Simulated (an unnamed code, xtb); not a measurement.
One start, two levels: ZnCl2 (intended: bonds Zn1–Cl2, Zn1–Cl3), positions of Zn1 and Cl2 exchanged.

```xyz
3

Zn    -0.8888     0.2285    -1.9310
Cl     0.0000     0.0000     0.0000
Cl     0.8888    -0.2285     1.9310
```
Charge 0, spin multiplicity 3.

With GFN2-xTB as run in xtb the first stationary point (saddle of order 2, 94i, 94i cm⁻¹; C∞v, probably held by the symmetry of the start) lies 22.7 kcal/mol below the start; after following the imaginary mode down by a further 23.0 kcal/mol, the intended bonds are there; point group C2v.

Problem. What does PBE0/def2-TZVP, unrestricted in the unnamed code give from the same start?

Solution. The same connectivity: the first stationary point (saddle of order 2, 43i, 43i cm⁻¹; C∞v, probably held by the symmetry of the start) lies 23.7 kcal/mol below the start; after following the imaginary mode down by a further 17.7 kcal/mol, the intended bonds are there; point group C2v.
Bond lengths (Å): Zn1–Cl2 2.350, Zn1–Cl3 2.349; angles (°): Cl2–Zn1–Cl3 68.8. The multiplicity was held at 3; this is an excited state, since the ground state of ZnCl2 is the linear closed-shell singlet, which was not run here. At the first point the molecule is in two pieces, ZnCl and Cl; which piece holds the spin is not read from the run.
GFN2-xTB: This xTB method has no spin polarisation; the multiplicity only sets the occupations.
PBE0: <S²> = 2.01. Bonds are judged by distance (1.2 times the sum of covalent radii, 1.32 for bridging hydrogen, 1.5 where pieces are held stiffly; atoms across a flat four-ring of two O, N, S or halogen bridges, and doubly bridged s-block atoms, are not joined).
